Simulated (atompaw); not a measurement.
**Logarithmic derivatives: Pm (Z = 61), PAW (atompaw)**

* Element: promethium (Pm)
* Generator: atompaw 4.2.0.5
* Type: PAW
* Functional: PBE
* Relativity: scalar-relativistic
* Frozen core: [Kr]
* Valence charge: 25
* Reference configuration: 4d10 4f5 5s2 5p6 5d0 6s2 6p0
* Partial waves: 5s (bound): rc 2.55 bohr; 6s (bound): rc 2.50 bohr; 5p (bound): rc 2.10 bohr; 6p (bound, empty): rc 2.60 bohr; 4d (bound): rc 1.15 bohr; 5d (bound, empty): rc 2.60 bohr; 4f (bound): rc 1.25 bohr; 4f channel at 1.45 Ry: rc 1.25 bohr
* Local potential: ultrasoft scheme with l = 4 at 0 Ry, radius 2.00 bohr
* Core correction: smooth core density matched at 2.60 bohr
* Augmentation charge: sinc compensation charge, radius 2.45 bohr; PAW radius 2.60 bohr; waves and projectors: custom rrkj gramschmidtortho

The phase is arctan(r·u′/u) with u = r·R(r), unwrapped; energies in Ry, scanned from -11 to 5 Ry. A pole is an energy at which the radial function vanishes at the test radius. The pseudo phase is shifted by a multiple of π to meet the all-electron one at the reference energy, and phase errors are pseudo minus all-electron; the curves can meet again beyond the range given. Levels narrower than the energy grid can be missing from the lists of poles.

```tsv
channel	radius (bohr)	reference energy (Ry)	poles, all-electron	poles, pseudo	unbroken range about the reference energy with phases within 0.05 rad	phase error 1 Ry above the reference energy (rad)
s	2.62	-0.26	-2.88, 4.53	-2.88, 4.14	below 4.4	+0.001
p	2.62	-0.09	-1.22	-1.22	below 2.2	+0.001
d	2.62	-0.13	-9.02, 1.27	-9.02, 1.28	below 3.8	+0.001
f	2.62	-0.16	-0.06, 4.48	-0.06, 4.45	the whole range	-0.000
```

Phases in the f channel:

| E (Ry) | all-electron | pseudo |
| --- | --- | --- |
| -11.00 | 1.459 | 1.459 |
| -10.52 | 1.457 | 1.457 |
| -10.04 | 1.454 | 1.454 |
| -9.56 | 1.451 | 1.451 |
| -9.08 | 1.448 | 1.448 |
| -8.60 | 1.445 | 1.445 |
| -8.12 | 1.442 | 1.442 |
| -7.64 | 1.438 | 1.438 |
| -7.16 | 1.434 | 1.434 |
| -6.68 | 1.430 | 1.430 |
| -6.20 | 1.425 | 1.425 |
| -5.72 | 1.420 | 1.420 |
| -5.24 | 1.414 | 1.414 |
| -4.76 | 1.407 | 1.407 |
| -4.28 | 1.399 | 1.399 |
| -3.80 | 1.390 | 1.390 |
| -3.32 | 1.380 | 1.380 |
| -2.84 | 1.367 | 1.367 |
| -2.36 | 1.351 | 1.351 |
| -1.88 | 1.330 | 1.330 |
| -1.40 | 1.301 | 1.301 |
| -0.92 | 1.252 | 1.252 |
| -0.44 | 1.092 | 1.092 |
| 0.04 | -1.717 | -1.717 |
| 0.52 | -1.910 | -1.910 |
| 1.00 | -2.064 | -2.064 |
| 1.48 | -2.367 | -2.367 |
| 1.96 | -3.169 | -3.170 |
| 2.44 | -4.062 | -4.063 |
| 2.92 | -4.406 | -4.407 |
| 3.40 | -4.556 | -4.557 |
| 3.88 | -4.641 | -4.643 |
| 4.36 | -4.700 | -4.702 |
| 4.84 | -4.747 | -4.752 |

Timing: the atompaw run behind this needed 38 s of wall time on one thread (processor not recorded).
